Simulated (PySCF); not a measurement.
Isomers of C7H13O2P, mass 160.065 u with the commonest isotopes. Level of theory: PBE0/pcSseg-1 in PySCF (dipole) on a GFN2-xTB geometry, gas phase. One conformer each, none proved a minimum here; rigid rotors.

Question: Order these by rotational constant A, smallest first.
A. `[CH3:1]/[CH:2]=[CH:3]/[P:4]1(=[O:5])[CH2:6][CH2:7][O:8][CH2:9][CH2:10]1` with C2–C3–P4–O5 0°, C3–P4–C6–C7 165°, P4–C6–C7–O8 -63°, C6–C7–O8–C9 70°, C7–O8–C9–C10 -70°
B. `[CH:1]#[C:2][CH2:3][P@@:4](=[O:5])([OH:6])[C:7]([CH3:8])([CH3:9])[CH3:10]` with C2–C3–P4–O5 -164°, C3–P4–O6–H -118°
C. `[CH2:1]=[C:2]([CH3:3])[P:4]1(=[O:5])[CH2:6][CH2:7][O:8][CH2:9][CH2:10]1` with C1–C2–P4–O5 180°, C2–P4–C6–C7 -165°, P4–C6–C7–O8 63°, C6–C7–O8–C9 -70°, C7–O8–C9–C10 70°
D. `[CH3:1][CH2:2][P:3]([C:4](=[O:5])[O:6][CH3:7])[CH:8]1[CH2:9][CH2:10]1` with C1–C2–P3–C4 -175°, C2–P3–C4–O5 -25°, P3–C4–O6–C7 177°, C2–P3–C8–C9 102°
E. `[CH2:1]=[CH:2][C@@H:3]1[CH2:4][P@@:5]1(=[O:6])[CH2:7][CH2:8][O:9][CH3:10]` with C1–C2–C3–C4 31°, C4–P5–C7–C8 -103°, P5–C7–C8–O9 39°, C7–C8–O9–C10 -163°
F. `[CH2:1]=[CH:2][CH2:3][P@@:4]([CH3:5])(=[O:6])[CH2:7][C:8]([CH3:9])=[O:10]` with C1–C2–C3–P4 97°, C2–C3–P4–C5 49°, C3–P4–C7–C8 -69°, P4–C7–C8–C9 -88°
G. `[O:1]=[P@:2]([OH:3])([CH:4]1[CH2:5][CH2:6][CH2:7]1)[CH:8]1[CH2:9][CH2:10]1` with O1–P2–O3–H 179°, O1–P2–C4–C5 45°, O1–P2–C8–C9 19°, P2–C4–C5–C6 -99°, C4–C5–C6–C7 -12°, C5–C6–C7–C4 12°, P2–C8–C9–C10 -104°
H. `[CH3:1][CH2:2][P:3]1(=[O:4])[CH2:5][CH2:6][C:7](=[O:8])[CH2:9][CH2:10]1` with C1–C2–P3–O4 -54°, C2–P3–C5–C6 170°, P3–C5–C6–C7 -63°, C5–C6–C7–O8 -113°, C6–C7–C9–C10 -66°

Answer: F (1351 MHz), D (1465 MHz), B (1519 MHz), G (2070 MHz), C (2136 MHz), H (2359 MHz), E (2471 MHz), A (2708 MHz).

Question: Order these by out-of-plane moment Σ m c² = (Ia + Ib − Ic)/2, smallest first.
A. `[CH3:1][CH2:2][P:3]1(=[O:4])[CH2:5][CH2:6][C:7](=[O:8])[CH2:9][CH2:10]1` with C1–C2–P3–O4 -54°, C2–P3–C5–C6 170°, P3–C5–C6–C7 -63°, C5–C6–C7–O8 -113°, C6–C7–C9–C10 -66°
B. `[O:1]=[P@:2]([OH:3])([CH:4]1[CH2:5][CH2:6][CH2:7]1)[CH:8]1[CH2:9][CH2:10]1` with O1–P2–O3–H 179°, O1–P2–C4–C5 45°, O1–P2–C8–C9 19°, P2–C4–C5–C6 -99°, C4–C5–C6–C7 -12°, C5–C6–C7–C4 12°, P2–C8–C9–C10 -104°
C. `[CH:1]#[C:2][CH2:3][P@@:4](=[O:5])([OH:6])[C:7]([CH3:8])([CH3:9])[CH3:10]` with C2–C3–P4–O5 -164°, C3–P4–O6–H -118°
D. `[CH2:1]=[CH:2][CH2:3][P@@:4]([CH3:5])(=[O:6])[CH2:7][C:8]([CH3:9])=[O:10]` with C1–C2–C3–P4 97°, C2–C3–P4–C5 49°, C3–P4–C7–C8 -69°, P4–C7–C8–C9 -88°
E. `[CH3:1]/[CH:2]=[CH:3]/[P:4]1(=[O:5])[CH2:6][CH2:7][O:8][CH2:9][CH2:10]1` with C2–C3–P4–O5 0°, C3–P4–C6–C7 165°, P4–C6–C7–O8 -63°, C6–C7–O8–C9 70°, C7–O8–C9–C10 -70°
F. `[CH2:1]=[C:2]([CH3:3])[P:4]1(=[O:5])[CH2:6][CH2:7][O:8][CH2:9][CH2:10]1` with C1–C2–P4–O5 180°, C2–P4–C6–C7 -165°, P4–C6–C7–O8 63°, C6–C7–O8–C9 -70°, C7–O8–C9–C10 70°
G. `[CH3:1][CH2:2][P:3]([C:4](=[O:5])[O:6][CH3:7])[CH:8]1[CH2:9][CH2:10]1` with C1–C2–P3–C4 -175°, C2–P3–C4–O5 -25°, P3–C4–O6–C7 177°, C2–P3–C8–C9 102°
H. `[CH2:1]=[CH:2][C@@H:3]1[CH2:4][P@@:5]1(=[O:6])[CH2:7][CH2:8][O:9][CH3:10]` with C1–C2–C3–C4 31°, C4–P5–C7–C8 -103°, P5–C7–C8–O9 39°, C7–C8–O9–C10 -163°

Answer: G (30.90 u·Å²), B (75.40 u·Å²), D (75.81 u·Å²), E (78.48 u·Å²), H (79.97 u·Å²), A (83.21 u·Å²), F (108.80 u·Å²), C (116.54 u·Å²).

Question: Order these by rotational constant B, smallest first.
A. `[CH2:1]=[CH:2][C@@H:3]1[CH2:4][P@@:5]1(=[O:6])[CH2:7][CH2:8][O:9][CH3:10]` with C1–C2–C3–C4 31°, C4–P5–C7–C8 -103°, P5–C7–C8–O9 39°, C7–C8–O9–C10 -163°
B. `[CH3:1][CH2:2][P:3]1(=[O:4])[CH2:5][CH2:6][C:7](=[O:8])[CH2:9][CH2:10]1` with C1–C2–P3–O4 -54°, C2–P3–C5–C6 170°, P3–C5–C6–C7 -63°, C5–C6–C7–O8 -113°, C6–C7–C9–C10 -66°
C. `[CH2:1]=[CH:2][CH2:3][P@@:4]([CH3:5])(=[O:6])[CH2:7][C:8]([CH3:9])=[O:10]` with C1–C2–C3–P4 97°, C2–C3–P4–C5 49°, C3–P4–C7–C8 -69°, P4–C7–C8–C9 -88°
D. `[O:1]=[P@:2]([OH:3])([CH:4]1[CH2:5][CH2:6][CH2:7]1)[CH:8]1[CH2:9][CH2:10]1` with O1–P2–O3–H 179°, O1–P2–C4–C5 45°, O1–P2–C8–C9 19°, P2–C4–C5–C6 -99°, C4–C5–C6–C7 -12°, C5–C6–C7–C4 12°, P2–C8–C9–C10 -104°
E. `[CH2:1]=[C:2]([CH3:3])[P:4]1(=[O:5])[CH2:6][CH2:7][O:8][CH2:9][CH2:10]1` with C1–C2–P4–O5 180°, C2–P4–C6–C7 -165°, P4–C6–C7–O8 63°, C6–C7–O8–C9 -70°, C7–O8–C9–C10 70°
F. `[CH:1]#[C:2][CH2:3][P@@:4](=[O:5])([OH:6])[C:7]([CH3:8])([CH3:9])[CH3:10]` with C2–C3–P4–O5 -164°, C3–P4–O6–H -118°
G. `[CH3:1]/[CH:2]=[CH:3]/[P:4]1(=[O:5])[CH2:6][CH2:7][O:8][CH2:9][CH2:10]1` with C2–C3–P4–O5 0°, C3–P4–C6–C7 165°, P4–C6–C7–O8 -63°, C6–C7–O8–C9 70°, C7–O8–C9–C10 -70°
H. `[CH3:1][CH2:2][P:3]([C:4](=[O:5])[O:6][CH3:7])[CH:8]1[CH2:9][CH2:10]1` with C1–C2–P3–C4 -175°, C2–P3–C4–O5 -25°, P3–C4–O6–C7 177°, C2–P3–C8–C9 102°

Answer: G (631.2 MHz), A (705.2 MHz), B (747.0 MHz), E (810.2 MHz), D (878.7 MHz), H (911.2 MHz), F (996.2 MHz), C (1060 MHz).

```json
{"SMILES": "C#CC[P@@](=O)(O)C(C)(C)C", "point group": "C1", "Ia (u·Å²)": "332.79", "Ib (u·Å²)": "507.30", "Ic (u·Å²)": "607.00", "κ": "-0.52", "μa (D)": "0.59", "μb (D)": "2.00", "μc (D)": "0.54"}
{"SMILES": "C/C=C/P1(=O)CCOCC1", "point group": "Cs", "Ia (u·Å²)": "186.59", "Ib (u·Å²)": "800.61", "Ic (u·Å²)": "830.24", "κ": "-0.98", "μa (D)": "1.75", "μb (D)": "0.00", "μc (D)": "2.73"}
{"SMILES": "C=C(C)P1(=O)CCOCC1", "point group": "Cs", "Ia (u·Å²)": "236.60", "Ib (u·Å²)": "623.78", "Ic (u·Å²)": "642.78", "κ": "-0.96", "μa (D)": "1.05", "μb (D)": "2.71", "μc (D)": "0.00"}
{"SMILES": "O=[P@](O)(C1CCC1)C1CC1", "point group": "C1", "Ia (u·Å²)": "244.19", "Ib (u·Å²)": "575.16", "Ic (u·Å²)": "668.56", "κ": "-0.81", "μa (D)": "0.17", "μb (D)": "0.91", "μc (D)": "4.71"}
{"SMILES": "CCP1(=O)CCC(=O)CC1", "point group": "C1", "Ia (u·Å²)": "214.24", "Ib (u·Å²)": "676.57", "Ic (u·Å²)": "724.38", "κ": "-0.94", "μa (D)": "2.07", "μb (D)": "0.23", "μc (D)": "2.32"}
{"SMILES": "C=CC[P@@](C)(=O)CC(C)=O", "point group": "C1", "Ia (u·Å²)": "374.09", "Ib (u·Å²)": "476.65", "Ic (u·Å²)": "699.12", "κ": "0.07", "μa (D)": "1.86", "μb (D)": "0.52", "μc (D)": "3.10"}
{"SMILES": "C=C[C@@H]1C[P@@]1(=O)CCOC", "point group": "C1", "Ia (u·Å²)": "204.53", "Ib (u·Å²)": "716.65", "Ic (u·Å²)": "761.23", "κ": "-0.95", "μa (D)": "2.75", "μb (D)": "2.46", "μc (D)": "1.72"}
{"SMILES": "CCP(C(=O)OC)C1CC1", "point group": "C1", "Ia (u·Å²)": "344.87", "Ib (u·Å²)": "554.62", "Ic (u·Å²)": "837.69", "κ": "-0.29", "μa (D)": "0.09", "μb (D)": "1.86", "μc (D)": "0.94"}
```

Time and hardware: 8 timed runs behind this (PBE0/pcSseg-1 NMR shielding; inputs of 23 atoms) needed 55 s to 4.1 min of wall time each (median 2.1 min), on one thread of various Arm Neoverse and Intel Xeon processors (where recorded). Some hosts were shared with other jobs, which can slow a run.
